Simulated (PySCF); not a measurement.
An unknown is described by computed data only.

Formula: C5H9F3P2.

| Item | Value |
| --- | --- |
| Dipole | 3.79 D [PBE0/pcSseg-1] |
| 13C NMR | chemical shifts (computed TMS as zero) by class: 142.9 (1 C), 47.6 (1 C), 35.5 (3 C) ppm [GIAO PBE0/pcSseg-1] |
| Rotational structure | rotational constants A, B, C: 2.187, 0.499, 0.484 GHz [GFN2-xTB] |
| NMR, other nuclei | isotropic shieldings of nuclei other than C and H, by class: 221 (3 F), -497 (1 P), -282 (1 P) ppm [GIAO PBE0/pcSseg-1] |
| 1H NMR | chemical shifts (computed TMS as zero) by class: 1.67 (9 H) ppm [GIAO PBE0/pcSseg-1] |

Gas-phase values; electronic properties from PySCF, density fitting. Levels stand in brackets. Geometry: GFN2-xTB; no solvent, vibrations or thermal averaging. Each NMR value is the plain mean over a class of atoms that symmetry, rotation or inversion makes alike.

Question: Propose a structure and show how it fits.

Answer: Numbering: `[CH3:1][C:2]([CH3:3])([CH3:4])/[P:5]=[P:6]/[C:7]([F:8])([F:9])[F:10]`. 5 carbons fall into 3 classes; from least to most shielded: CF3 carbon [C7] (142.9 ppm), sp3 carbon bound to phosphorus [C2] (47.6 ppm), methyl carbon [C1/C3/C4] (35.5 ppm, 3 C, up to 3.1 ppm apart in this geometry). All hydrogens form one class (1.67 ppm): methyl hydrogen. The other shieldings belong to: 221 ppm, fluorine of a CF3 group [F8/F9/F10]; -497 ppm, phosphorus bonded to C and P [P5]; -282 ppm, phosphorus bonded to C and P [P6]. The optimised geometry has point group Cs and is an asymmetric top. Structure: `CC(C)(C)/P=P/C(F)(F)F`. Computed isomers that give other values at the same levels: `CC(C)C/P=P\C(F)(F)F` (13C chemical shifts (computed TMS as zero) by class: 140.0 (1 C), 54.9 (1 C), 31.8 (1 C), 25.6 (2 C) ppm); `CP(C)C/P=C\C(F)(F)F` (13C chemical shifts (computed TMS as zero) by class: 179.0 (1 C), 130.5 (1 C), 45.2 (1 C), 20.6 (2 C) ppm); `FC(F)(F)P(CP)C1CC1` (13C chemical shifts (computed TMS as zero) by class: 140.7 (1 C), 13.6 (1 C), 9.9 (1 C), 5.8 (2 C) ppm). The assignments are read from this structure; whether some other isomer fits the data as well wasn't checked.

Conformer computed: `[CH3:1][C:2]([CH3:3])([CH3:4])/[P:5]=[P:6]/[C:7]([F:8])([F:9])[F:10]`: C1–C2–P5–P6 -61°, P5–P6–C7–F8 61°.

Cost: 4 timed runs behind this (PBE0/pcSseg-1 NMR shielding; inputs of 19 atoms) needed 41 to 84 s of wall time each, on one thread of Arm Neoverse V1 or Intel Xeon Platinum 8488C (where recorded). Some hosts were shared, so the times are rough.
